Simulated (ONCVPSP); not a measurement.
## PBE ONCV dataset for lanthanum (La), scalar-relativistic all-electron reference.

Input for ONCVPSP 4.0.1:

```
# ATOM AND REFERENCE CONFIGURATION
# atsym  z   nc   nv     iexc    psfile
  La 57.00    9    4        4      upf
#
#   n    l    f
    1    0    2.00
    2    0    2.00
    2    1    6.00
    3    0    2.00
    3    1    6.00
    3    2   10.00
    4    0    2.00
    4    1    6.00
    4    2   10.00
    5    0    2.00
    5    1    6.00
    5    2    1.00
    6    0    1.75
#
# PSEUDOPOTENTIAL AND OPTIMIZATION
# lmax
    3
#
#   l,   rc,      ep,       ncon, nbas, qcut
    0    2.90    0.00    4    9    3.70
    1    2.90    0.00    4    9    4.60
    2    3.85    0.00    4    9    3.60
    3    3.80    0.20    5   10    3.40
#
# LOCAL POTENTIAL
# lloc, lpopt,  rc(5),   dvloc0
    1    5    2.90    0.00
#
# VANDERBILT-KLEINMAN-BYLANDER PROJECTORs
# l, nproj, debl
    0    2    2.70
    1    0    2.40
    2    3    1.10
    3    2    0.70
#
# MODEL CORE CHARGE
# icmod, fcfact, rcfact
    3    1.50    1.10
#
# LOG DERIVATIVE ANALYSIS
# epsh1, epsh2, depsh
   -3.00    5.00    0.02
#
# OUTPUT GRID
# rlmax, drl
    6.00    0.01
#
# TEST CONFIGURATIONS
# ncnf
    4
# nvcnf
#   n    l    f
    4
    5    0    2.00
    5    1    6.00
    5    2    1.00
    6    0    2.00
#
    4
    5    0    2.00
    5    1    6.00
    5    2    1.00
    6    0    1.00
#
    4
    5    0    2.00
    5    1    6.00
    5    2    1.00
    6    0    0.00
#
    4
    5    0    2.00
    5    1    6.00
    5    2    2.00
    6    0    1.00
#
```

Command:

```bash
oncvpsp.x < La.dat > La.out
```

Output (shortened: citation, most of the input echo, consistency checks and plot data are left out):

```
ONCVPSP  (Optimized Norm-Conservinng Vanderbilt PSeudopotential)
scalar-relativistic version 4.0.1

#   n    l    f        energy (Ha)
    1    0    2.00    -1.4241813E+03
    2    0    2.00    -2.2675667E+02
    2    1    6.00    -2.0322992E+02
    3    0    2.00    -4.8539916E+01
    3    1    6.00    -4.1028336E+01
    3    2   10.00    -3.0239760E+01
    4    0    2.00    -9.8420728E+00
    4    1    6.00    -7.3996814E+00
    4    2   10.00    -3.8662169E+00
    5    0    2.00    -1.4801539E+00
    5    1    6.00    -8.7286696E-01
    5    2    1.00    -1.6033476E-01
    6    0    1.75    -1.7616236E-01

Reference configufation results
  iterations    22
  all-electron total energy (Ha)   -8.49324640D+03

Begin loop to  construct optimized pseudo wave functions
and semi-local pseudopoentials for all angular momenta

Calculating optimized projector #   1

 for l=   0

    Fraction of norm inside rc  0.984995
    Optimizing pswf for qcut=   3.70 a_B^-1,  ecut=   6.85 Ha
    Residual kinetic energy error=  7.41D-06 Ha

    Energy error per electron        Cutoff
         Ha          eV             Ha
         0.01000     0.27211        2.04
         0.00100     0.02721        2.78
         0.00010     0.00272        5.00
         0.00001     0.00027        7.22

Calculating optimized projector #   2

 for l=   0

    Fraction of norm inside rc  0.142011
    Optimizing pswf for qcut=   3.70 a_B^-1,  ecut=   6.85 Ha
    Residual kinetic energy error=  3.54D-05 Ha

    Energy error per electron        Cutoff
         Ha          eV             Ha
         0.01000     0.27211        1.70
         0.00100     0.02721        3.03
         0.00010     0.00272        6.06
         0.00001     0.00027       14.53

Calculating optimized projector #   1

 for l=   1

    Fraction of norm inside rc  0.944882
    Optimizing pswf for qcut=   4.61 a_B^-1,  ecut=  10.61 Ha
    Residual kinetic energy error=  1.02D-07 Ha

    Energy error per electron        Cutoff
         Ha          eV             Ha
         0.01000     0.27211        3.83
         0.00100     0.02721        5.08
         0.00010     0.00272        6.19
         0.00001     0.00027        6.95

   Wellstate for l =  2  n =  7
     eigenvalue =   0.9397
     asymptotic potential =   1.4397
     half-point radius =  6.0918

   Wellstate for l =  2  n =  9
     eigenvalue =   2.0397
     asymptotic potential =   2.5397
     half-point radius =  7.1300

Calculating optimized projector #   1

 for l=   2

    Fraction of norm inside rc  0.797825
    Optimizing pswf for qcut=   3.60 a_B^-1,  ecut=   6.47 Ha
    Residual kinetic energy error=  4.13D-06 Ha

    Energy error per electron        Cutoff
         Ha          eV             Ha
         0.01000     0.27211        3.47
         0.00100     0.02721        4.61
         0.00010     0.00272        5.36
         0.00001     0.00027        6.27

Calculating optimized projector #   2

 for l=   2

    Fraction of norm inside rc  0.368052
    Optimizing pswf for qcut=   3.60 a_B^-1,  ecut=   6.47 Ha
    Residual kinetic energy error=  1.34D-04 Ha

    Energy error per electron        Cutoff
         Ha          eV             Ha
         0.01000     0.27211        4.56
         0.00100     0.02721        5.61
         0.00010     0.00272        7.34
         0.00001     0.00027       17.79

Calculating optimized projector #   3

 for l=   2

    Fraction of norm inside rc  0.180058
    Optimizing pswf for qcut=   3.60 a_B^-1,  ecut=   6.47 Ha
    Residual kinetic energy error=  1.46D-03 Ha

    Energy error per electron        Cutoff
         Ha          eV             Ha
         0.01000     0.27211        5.24
         0.00100     0.02721        6.97
         0.00010     0.00272       11.56
         0.00001     0.00027       28.71

WARNING wellstate: localized bound state found for n= 4 l= 3
WARNING this state with energy -0.20936981
WARNING will be used for the first projector

   Wellstate for l =  3  n =  6
     eigenvalue =   0.4906
     asymptotic potential =   0.9906
     half-point radius =  8.3999

Calculating optimized projector #   1

 for l=   3

    Fraction of norm inside rc  0.992582
    Optimizing pswf for qcut=   3.40 a_B^-1,  ecut=   5.78 Ha
    Residual kinetic energy error=  2.02D-02 Ha

    Energy error per electron        Cutoff
         Ha          eV             Ha
         0.01000     0.27211        8.33
         0.00100     0.02721       26.74
         0.00010     0.00272       30.17
         0.00001     0.00027       35.98

Calculating optimized projector #   2

 for l=   3

    Fraction of norm inside rc  0.317123
    Optimizing pswf for qcut=   3.40 a_B^-1,  ecut=   5.78 Ha
    Residual kinetic energy error=  6.73D-02 Ha

    Energy error per electron        Cutoff
         Ha          eV             Ha
         0.01000     0.27211       14.31
         0.00100     0.02721       33.28
         0.00010     0.00272       37.22
         0.00001     0.00027       40.71

Construct Vanderbilt / Kleinmman-Bylander projectors

B matrix Hermiticity error, ll=   0
   1   2    8.7501E-05

  Orthonormal projector coefficients  1.1912E+00  1.3306E-01

B matrix Hermiticity error, ll=   2
   1   2   -4.7140E-05
   1   3   -6.6833E-05
   2   3   -5.4765E-05

  Orthonormal projector coefficients  1.4910E+01 -3.6778E-01  1.8361E-01

B matrix Hermiticity error, ll=   3
   1   2   -5.4184E-05

  Orthonormal projector coefficients -3.5435E+00 -1.6232E+00

Model core correction analysis
  based on d2Exc/dn_idn_j

d2excae - all-electron derivatives

   -2.645984D-02   -2.302660D-02   -9.481525D-03   -1.836393D-03
   -2.302660D-02   -2.296883D-02   -1.313824D-02   -2.824834D-03
   -9.481257D-03   -1.313805D-02   -1.819838D-02   -1.405938D-02
   -1.835842D-03   -2.823615D-03   -1.405479D-02   -2.562142D-02

d2excps - pseudofunction derivatives with no core correction

   -3.850717D-02   -2.635692D-02   -8.939155D-03   -3.283612D-03
   -2.635756D-02   -2.529494D-02   -1.329259D-02   -3.222731D-03
   -8.938809D-03   -1.329216D-02   -1.927004D-02   -1.424224D-02
   -3.284078D-03   -3.221541D-03   -1.423773D-02   -2.577089D-02

rms 2nd derivative error    3.345871E-03

rmatch, rhocmatch    1.2148    3.2282

Teter function model core charge with specified parameters

d2excps - pseudofunction derivatives with core correction

   -3.254090D-02   -2.449933D-02   -8.786714D-03   -2.654936D-03
   -2.449958D-02   -2.456564D-02   -1.326954D-02   -3.030140D-03
   -8.786323D-03   -1.326915D-02   -1.929769D-02   -1.422096D-02
   -2.654536D-03   -3.028925D-03   -1.421645D-02   -2.570498D-02

rms 2nd derivative error    1.724097E-03

Pseudoatom total energy  -32.091125

Diagnostic tests using Vanderbilt-Kleinman-Bylander pseudopotentials
  1 or more projectors used as specified by nproj input data

   l    rcore       rmatch      e in        delta e   norm test  slope test

   0   2.9094050   2.9977408  -1.4801539   0.0000005   1.0001266   1.0001165
   0   2.9094050   2.9977408  -0.1761624   0.0000003   1.0000138   1.0000108

   1   2.9094050   2.9977408  -0.8728670   0.0000000   0.9999999   0.9999992

   2   3.8539784   3.9709935  -0.1603348   0.0000001   1.0000972   1.0001012
   2   3.8539784   3.9709935   0.9396652   0.0000048   1.0000005   1.0000005
   2   3.8539784   3.9709935   2.0396652   0.0000125   1.0001921   1.0001921

   3   3.8081435   3.9237670  -0.2093698  -0.0000001   1.0001723   1.0001743
   3   3.8081435   3.9237670   0.4906302   0.0000017   1.0000436   1.0000436

 Testing for bound ghosts
   n   l    E NL Schr. Eq   E Basis Diag.   E Cutoff

   1   0       -1.480153       -1.480153     41.59
   2   0       -0.176162       -0.171080     41.59

   3   2       -0.160335       -0.160286     37.35

   4   3       -0.209370       -0.209354     42.25

 Testing for highly-localized positive-energy ghosts
       l    <radius>/rc     E Basis Diag.   E Cutoff

       2        0.433123       21.722577     37.35  WARNING - GHOST(+)

Test configuration 0

   n   l     f        eae           eps        diff
   1   0  2.0000-1424.18128048
   2   0  2.0000 -226.75667006
   2   1  6.0000 -203.22992422
   3   0  2.0000  -48.53991629
   3   1  6.0000  -41.02833629
   3   2 10.0000  -30.23975981
   4   0  2.0000   -9.84207277
   4   1  6.0000   -7.39968142
   4   2 10.0000   -3.86621687
   5   0  2.0000   -1.48015387   -1.48015341    4.57D-07
   5   1  6.0000   -0.87286696   -0.87286696    0.00D+00
   5   2  1.0000   -0.16033476   -0.16033465    1.12D-07
   6   0  1.7500   -0.17616236   -0.17616202    3.36D-07

    Total energies and differences
      AE_ref= -8.49324640D+03  AE_tst= -8.49324640D+03  dif=  0.00D+00
      PS_ref= -3.20911249D+01  PS_tst= -3.20911249D+01  dif= -1.35D-09
      PSP excitation error=  1.35D-09

Test configuration 1

   n   l     f        eae           eps        diff
   1   0  2.0000-1424.13117956
   2   0  2.0000 -226.70673945
   2   1  6.0000 -203.17998646
   3   0  2.0000  -48.48997445
   3   1  6.0000  -40.97839441
   3   2 10.0000  -30.18982646
   4   0  2.0000   -9.79216496
   4   1  6.0000   -7.34978495
   4   2 10.0000   -3.81635258
   5   0  2.0000   -1.43043826   -1.43019362    2.45D-04
   5   1  6.0000   -0.82320022   -0.82313635    6.39D-05
   5   2  1.0000   -0.11356961   -0.11359193   -2.23D-05
   6   0  2.0000   -0.13522399   -0.13521409    9.89D-06

    Total energies and differences
      AE_ref= -8.49324640D+03  AE_tst= -8.49328529D+03  dif= -3.89D-02
      PS_ref= -3.20911249D+01  PS_tst= -3.21300160D+01  dif= -3.89D-02
      PSP excitation error=  5.40D-06

Test configuration 2

   n   l     f        eae           eps        diff
   1   0  2.0000-1424.34753378
   2   0  2.0000 -226.92230502
   2   1  6.0000 -203.39558312
   3   0  2.0000  -48.70554481
   3   1  6.0000  -41.19396476
   3   2 10.0000  -30.40536611
   4   0  2.0000  -10.00745267
   4   1  6.0000   -7.56500342
   4   2 10.0000   -4.03138876
   5   0  2.0000   -1.64426872   -1.64518978   -9.21D-04
   5   1  6.0000   -1.03637706   -1.03659692   -2.20D-04
   5   2  1.0000   -0.31269927   -0.31255076    1.49D-04
   6   0  1.0000   -0.30662357   -0.30672289   -9.93D-05

    Total energies and differences
      AE_ref= -8.49324640D+03  AE_tst= -8.49306604D+03  dif=  1.80D-01
      PS_ref= -3.20911249D+01  PS_tst= -3.19107030D+01  dif=  1.80D-01
      PSP excitation error= -5.87D-05

Test configuration 3

   n   l     f        eae           eps        diff
   1   0  2.0000-1424.60227329
   2   0  2.0000 -227.17598930
   2   1  6.0000 -203.64930187
   3   0  2.0000  -48.95911438
   3   1  6.0000  -41.44753351
   3   2 10.0000  -30.65891751
   4   0  2.0000  -10.26030449
   4   1  6.0000   -7.81771601
   4   2 10.0000   -4.28376684
   5   0  2.0000   -1.89340706   -1.89606059   -2.65D-03
   5   1  6.0000   -1.28320432   -1.28383427   -6.30D-04
   5   2  1.0000   -0.54013122   -0.53947916    6.52D-04

    Total energies and differences
      AE_ref= -8.49324640D+03  AE_tst= -8.49266590D+03  dif=  5.81D-01
      PS_ref= -3.20911249D+01  PS_tst= -3.15102241D+01  dif=  5.81D-01
      PSP excitation error= -3.97D-04

Test configuration 4

   n   l     f        eae           eps        diff
   1   0  2.0000-1424.07184463
   2   0  2.0000 -226.64423886
   2   1  6.0000 -203.11765590
   3   0  2.0000  -48.42809402
   3   1  6.0000  -40.91651924
   3   2 10.0000  -30.12770566
   4   0  2.0000   -9.73096311
   4   1  6.0000   -7.28856385
   4   2 10.0000   -3.75492499
   5   0  2.0000   -1.37182894   -1.37599438   -4.17D-03
   5   1  6.0000   -0.76919815   -0.77079630   -1.60D-03
   5   2  2.0000   -0.07879746   -0.07909785   -3.00D-04
   6   0  1.0000   -0.11493109   -0.11488830    4.28D-05

    Total energies and differences
      AE_ref= -8.49324640D+03  AE_tst= -8.49325612D+03  dif= -9.72D-03
      PS_ref= -3.20911249D+01  PS_tst= -3.21009994D+01  dif= -9.87D-03
      PSP excitation error=  1.56D-04
```

The run took about 5.6 s on one core of a shared server CPU.
